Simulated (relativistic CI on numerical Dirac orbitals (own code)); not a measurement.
## Radial parameters of Np³⁶⁺

Computed by Dirac-Coulomb-Breit CI, orbitals from a KLI potential per configuration, QED by a radiative potential, unscaled Slater integrals (own radial code, finite nucleus).

Slater integrals F^k, G^k are unscaled and averaged over j, outside the closed core [Ar] 3d10; ζ comes from projecting the Hamiltonian with its Breit term on Σ l·s of the shell.

- 4s2 4p6 4d10 4f11: F^2(4f,4f) = 325810, F^4(4f,4f) = 212210, F^6(4f,4f) = 155130, ζ(4f) = 29653 cm⁻¹; <r>(4f) = 0.3213, <r^2>(4f) = 0.1185 (bohr units).
- 4s2 4p6 4d9 4f12: ζ(4d) = 156580, F^2(4f,4f) = 325350, F^4(4f,4f) = 211890, F^6(4f,4f) = 154890, F^2(4d,4f) = 297170, F^4(4d,4f) = 193110, G^1(4d,4f) = 313850, G^3(4d,4f) = 213060, G^5(4d,4f) = 155500, ζ(4f) = 29453 cm⁻¹; <r>(4d) = 0.3368, <r^2>(4d) = 0.13, <r>(4f) = 0.3217, <r^2>(4f) = 0.1188 (bohr units).
- 4s2 4p6 4d10 4f10 5s: F^2(4f,4f) = 328330, F^4(4f,4f) = 213960, F^6(4f,4f) = 156440, ζ(4f) = 30163, G^3(4f,5s) = 45738 cm⁻¹; <r>(4f) = 0.3192, <r^2>(4f) = 0.1169, <r>(5s) = 0.5732, <r^2>(5s) = 0.3665 (bohr units).

Averages of the first 10 configurations, taken without configuration mixing, which lowers the lowest level and can move excited configurations by several eV; other configurations of the list can lie among them:

```csv
Configuration,Parity,States,Average energy above the lowest level (eV)
4s2 4p6 4d10 4f11,odd,364,25.6
4s2 4p6 4d9 4f12,even,910,400.2
4s2 4p6 4d10 4f10 5s,even,2002,257.6
4s2 4p6 4d8 4f13,odd,630,777.8
4s2 4p6 4d10 4f9 5s2,odd,2002,503.3
4s2 4p6 4d10 4f10 5p,odd,6006,389.5
4s2 4p5 4d10 4f12,odd,546,785.7
4s2 4p6 4d10 4f10 5d,even,10010,542.6
4s 4p6 4d10 4f12,even,182,1127.8
4s2 4p4 4d10 4f13,odd,210,1546.4
```

Cost: the calculation behind this took 3.6 s of wall time on one thread (processor not recorded).
